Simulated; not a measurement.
Input (B3LYP-D3(BJ)/def2-TZVP):

Input:
```yaml
crystal:
  periodic: [false, false, false]
  atoms:
    - {symbol: Nb, position_ang: [-0.03633947, 0.02500364, -0.00489438]}
    - {symbol: O, position_ang: [-1.28575915, -1.14496355, -0.12760783]}
    - {symbol: O, position_ang: [-0.32601717, 1.51317430, -0.80846498]}
    - {symbol: F, position_ang: [1.57349751, -0.30892353, 0.96422940]}
basis:
  gaussian:
    orbitals: def2-TZVP
hamiltonian:
  xc: b3lyp
  dispersion: d3bj
total_charge: -1
magnetization: {spin_polarized: true, initial_magnetization: 1}
relax: {f_tol: 0.002, max_steps: 150}
```

Output:

```
Functional definition: B3LYP
integrals: 0.04 GiB planned
829 factors; their error is unknown
mean field: 0.57 GiB planned
mean field evaluation 1: about -8361.9728 eV, gradient 4.9e1 eV
mean field evaluation 2: about -8151.3383 eV, gradient 2.2e2 eV
mean field evaluation 4: about -8370.6099 eV, gradient 6.5e0 eV
mean field evaluation 8: about -8370.7816 eV, gradient 1.6e-1 eV
mean field evaluation 16: about -8370.8185 eV, gradient 8.7e-4 eV
mean field -8370.81853201 eV, -307.6219071068 hartree, gradient 1.3e-5 eV, S^2 0.753125; 0 other end points of the search recorded, 0 dependent functions left out
the calculation of the forces begins
reference -8370.81878630 eV, -307.6219164518 hartree; 20, 19 occupied and 113, 114 virtual orbitals, 829 factors
relax step   1: F+E_penalty+E_count = -8370.93834737 eV  Δ(F+E_penalty+E_count) = +0.000e0 eV  max|allowed force component| = 2.507e0 eV/Å  Δτ_max = 0.0000 Å  (35 SCF iters, accepted)
these checks for a lower state are left out or cut short: starts, cluster_reference, orbital_swaps, neighbouring_geometries, increment
integrals: 0.04 GiB planned
829 factors; their error is unknown
mean field: 0.56 GiB planned
mean field -8371.02778962 eV, -307.6295971821 hartree, gradient 2.0e-5 eV, S^2 0.753976; 0 other end points of the search recorded, 0 dependent functions left out
the calculation of the forces begins
reference -8371.02805100 eV, -307.6296067877 hartree; 20, 19 occupied and 113, 114 virtual orbitals, 829 factors
relax step   2: F+E_penalty+E_count = -8371.14603103 eV  Δ(F+E_penalty+E_count) = -2.077e-1 eV  max|allowed force component| = 2.032e-1 eV/Å  Δτ_max = 0.0671 Å  (40 SCF iters, accepted)
these checks for a lower state are left out or cut short: starts, cluster_reference, orbital_swaps, neighbouring_geometries, increment
integrals: 0.04 GiB planned
829 factors; their error is unknown
mean field: 0.56 GiB planned
mean field evaluation 32: about -8371.0299 eV, gradient 4.7e-4 eV
mean field -8371.02989621 eV, -307.6296745979 hartree, gradient 1.8e-5 eV, S^2 0.754049; 0 other end points of the search recorded, 0 dependent functions left out
the calculation of the forces begins
reference -8371.03015831 eV, -307.6296842300 hartree; 20, 19 occupied and 113, 114 virtual orbitals, 829 factors
relax step   3: F+E_penalty+E_count = -8371.14796031 eV  Δ(F+E_penalty+E_count) = -1.929e-3 eV  max|allowed force component| = 2.066e-2 eV/Å  Δτ_max = 0.0077 Å  (40 SCF iters, accepted)
these checks for a lower state are left out or cut short: starts, cluster_reference, orbital_swaps, neighbouring_geometries, increment
integrals: 0.04 GiB planned
829 factors; their error is unknown
mean field: 0.56 GiB planned
mean field -8371.02993593 eV, -307.6296760574 hartree, gradient 1.3e-5 eV, S^2 0.754050; 0 other end points of the search recorded, 0 dependent functions left out
the calculation of the forces begins
reference -8371.03019805 eV, -307.6296856901 hartree; 20, 19 occupied and 113, 114 virtual orbitals, 829 factors
relax step   4: F+E_penalty+E_count = -8371.14799067 eV  Δ(F+E_penalty+E_count) = -3.037e-5 eV  max|allowed force component| = 9.274e-3 eV/Å  Δτ_max = 0.0017 Å  (31 SCF iters, accepted)
these checks for a lower state are left out or cut short: starts, cluster_reference, orbital_swaps, neighbouring_geometries, increment
integrals: 0.04 GiB planned
829 factors; their error is unknown
mean field: 0.56 GiB planned
mean field -8371.03009632 eV, -307.6296819516 hartree, gradient 2.3e-5 eV, S^2 0.754042; 0 other end points of the search recorded, 0 dependent functions left out
the calculation of the forces begins
reference -8371.03035837 eV, -307.6296915818 hartree; 20, 19 occupied and 113, 114 virtual orbitals, 829 factors
relax step   5: F+E_penalty+E_count = -8371.14816301 eV  Δ(F+E_penalty+E_count) = -1.723e-4 eV  max|allowed force component| = 1.913e-2 eV/Å  Δτ_max = 0.0116 Å  (38 SCF iters, accepted)
these checks for a lower state are left out or cut short: starts, cluster_reference, orbital_swaps, neighbouring_geometries, increment
integrals: 0.04 GiB planned
829 factors; their error is unknown
mean field: 0.56 GiB planned
mean field -8371.05149632 eV, -307.6304683871 hartree, gradient 1.2e-5 eV, S^2 0.753992; 0 other end points of the search recorded, 0 dependent functions left out
the calculation of the forces begins
reference -8371.05175923 eV, -307.6304780489 hartree; 20, 19 occupied and 113, 114 virtual orbitals, 829 factors
relax step   6: F+E_penalty+E_count = -8371.16977283 eV  Δ(F+E_penalty+E_count) = -2.161e-2 eV  max|allowed force component| = 3.245e-1 eV/Å  Δτ_max = 0.1527 Å  (44 SCF iters, accepted)
these checks for a lower state are left out or cut short: starts, cluster_reference, orbital_swaps, neighbouring_geometries, increment
integrals: 0.04 GiB planned
829 factors; their error is unknown
mean field: 0.56 GiB planned
mean field -8371.06402579 eV, -307.6309288368 hartree, gradient 1.5e-5 eV, S^2 0.753812; 0 other end points of the search recorded, 0 dependent functions left out
the calculation of the forces begins
reference -8371.06428865 eV, -307.6309384966 hartree; 20, 19 occupied and 113, 114 virtual orbitals, 829 factors
relax step   7: F+E_penalty+E_count = -8371.18266716 eV  Δ(F+E_penalty+E_count) = -1.289e-2 eV  max|allowed force component| = 2.058e-1 eV/Å  Δτ_max = 0.0375 Å  (39 SCF iters, accepted)
these checks for a lower state are left out or cut short: starts, cluster_reference, orbital_swaps, neighbouring_geometries, increment
integrals: 0.04 GiB planned
829 factors; their error is unknown
mean field: 0.57 GiB planned
mean field evaluation 64: about -8371.0362 eV, gradient 8.4e-2 eV
mean field -8371.07138891 eV, -307.6311994266 hartree, gradient 2.6e-5 eV, S^2 0.753640; 0 other end points of the search recorded, 0 dependent functions left out
the calculation of the forces begins
reference -8371.07165144 eV, -307.6312090741 hartree; 20, 19 occupied and 113, 114 virtual orbitals, 829 factors
relax step   8: F+E_penalty+E_count = -8371.19036373 eV  Δ(F+E_penalty+E_count) = -7.697e-3 eV  max|allowed force component| = 1.283e-1 eV/Å  Δτ_max = 0.0289 Å  (39 SCF iters, accepted)
these checks for a lower state are left out or cut short: starts, cluster_reference, orbital_swaps, neighbouring_geometries, increment
integrals: 0.04 GiB planned
829 factors; their error is unknown
mean field: 0.57 GiB planned
mean field -8370.98931606 eV, -307.6281833048 hartree, gradient 2.0e-5 eV, S^2 0.753442; 0 other end points of the search recorded, 0 dependent functions left out
the calculation of the forces begins
reference -8370.98957578 eV, -307.6281928495 hartree; 20, 19 occupied and 113, 114 virtual orbitals, 829 factors
relax step   9: F+E_penalty+E_count = -8371.10958481 eV  Δ(F+E_penalty+E_count) = +8.078e-2 eV  max|allowed force component| = 1.774e0 eV/Å  Δτ_max = 0.1945 Å  (45 SCF iters, rejected (line search))
these checks for a lower state are left out or cut short: starts, cluster_reference, orbital_swaps, neighbouring_geometries, increment
integrals: 0.04 GiB planned
829 factors; their error is unknown
mean field: 0.57 GiB planned
mean field -8371.07896014 eV, -307.6314776639 hartree, gradient 1.4e-5 eV, S^2 0.753376; 0 other end points of the search recorded, 0 dependent functions left out
the calculation of the forces begins
reference -8371.07922117 eV, -307.6314872568 hartree; 20, 19 occupied and 113, 114 virtual orbitals, 829 factors
relax step  10: F+E_penalty+E_count = -8371.19864351 eV  Δ(F+E_penalty+E_count) = -8.280e-3 eV  max|allowed force component| = 1.818e-2 eV/Å  Δτ_max = 0.0761 Å  (43 SCF iters, accepted)
these checks for a lower state are left out or cut short: starts, cluster_reference, orbital_swaps, neighbouring_geometries, increment
integrals: 0.04 GiB planned
829 factors; their error is unknown
mean field: 0.57 GiB planned
mean field -8371.07919207 eV, -307.6314861872 hartree, gradient 1.9e-5 eV, S^2 0.753401; 0 other end points of the search recorded, 0 dependent functions left out
the calculation of the forces begins
reference -8371.07945331 eV, -307.6314957876 hartree; 20, 19 occupied and 113, 114 virtual orbitals, 829 factors
relax step  11: F+E_penalty+E_count = -8371.19879811 eV  Δ(F+E_penalty+E_count) = -1.546e-4 eV  max|allowed force component| = 2.268e-3 eV/Å  Δτ_max = 0.0075 Å  (38 SCF iters, accepted)
these checks for a lower state are left out or cut short: starts, cluster_reference, orbital_swaps, neighbouring_geometries, increment
integrals: 0.04 GiB planned
829 factors; their error is unknown
mean field: 0.57 GiB planned
mean field evaluation 96: about -8371.0792 eV, gradient 5.1e-5 eV
mean field -8371.07919604 eV, -307.6314863332 hartree, gradient 5.1e-5 eV, S^2 0.753402; 0 other end points of the search recorded, 0 dependent functions left out
the calculation of the forces begins
reference -8371.07945729 eV, -307.6314959338 hartree; 20, 19 occupied and 113, 114 virtual orbitals, 829 factors
relax step  12: F+E_penalty+E_count = -8371.19879898 eV  Δ(F+E_penalty+E_count) = -8.720e-7 eV  max|allowed force component| = 4.816e-4 eV/Å  Δτ_max = 0.0004 Å  (28 SCF iters, accepted)
integrals: 0.04 GiB planned
829 factors; their error is unknown
mean field: 0.57 GiB planned
mean field -8371.07919604 eV, -307.6314863332 hartree, gradient 5.1e-5 eV, S^2 0.753402; 1 other end points of the search recorded, 0 dependent functions left out
the calculation of the forces begins
reference -8371.07945729 eV, -307.6314959338 hartree; 20, 19 occupied and 113, 114 virtual orbitals, 829 factors
Total energy: -8371.19906023 eV, -307.6358912609 hartree
Atom 0 at    -0.168882     0.135200     0.239613 Å, force     0.000482    -0.000080     0.000299 eV/Å
Atom 1 at    -1.244384    -1.184176    -0.211209 Å, force    -0.000170    -0.000141    -0.000085 eV/Å
Atom 2 at    -0.282561     1.478647    -0.893049 Å, force    -0.000070     0.000157    -0.000160 eV/Å
Atom 3 at     1.621208    -0.345380     0.887907 Å, force    -0.000242     0.000065    -0.000054 eV/Å
Dipole moment:     0.285043    -0.009764     0.363963 e Å
```

The spin state was set by rule; other spins were not relaxed.
